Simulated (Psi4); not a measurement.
Relaxed torsion scan: SMILES C#C/C=C\CC (C6H8). Scanned: dihedral C3–C4–C5–C6; all other coordinates were relaxed at GFN2-xTB. Points at φ and −φ are mirror images.

Geometry of the scan point at 15° (Å):
```
14

C     -2.2932    -0.9339     2.5380
C     -1.8327    -0.9090     1.4283
C     -1.3977    -0.9880     0.0897
C     -0.4462    -0.2741    -0.5107
C      0.4158     0.8194     0.0370
C      0.4520     0.9545     1.5530
H     -2.6570    -0.9137     3.5216
H     -1.9285    -1.7382    -0.4877
H     -0.2656    -0.4757    -1.5604
H      0.0781     1.7647    -0.4045
H      1.4337     0.6521    -0.3320
H      1.1773     1.7145     1.8371
H      0.7392     0.0126     2.0135
H     -0.5205     1.2431     1.9403
```

Level of theory: PBE-D3(BJ)/def2-TZVP // GFN2-xTB (Psi4 1.11).

Scanned values (°): -165, -150, -135, -120, -105, -90, -75, -60, -45, -30, -15, 0, 15, 30, 45, 60, 75, 90, 105, 120, 135, 150, 165, 180.

Task: Locate the minima and the barriers on this grid.

Result: Lower than their neighbours: -120° (0.000 eV), 0° (0.115 eV), 120° (0.000 eV). Higher than their neighbours: -30° (0.124 eV), 30° (0.124 eV), 180° (0.051 eV). The whole profile spans 0.124 eV.
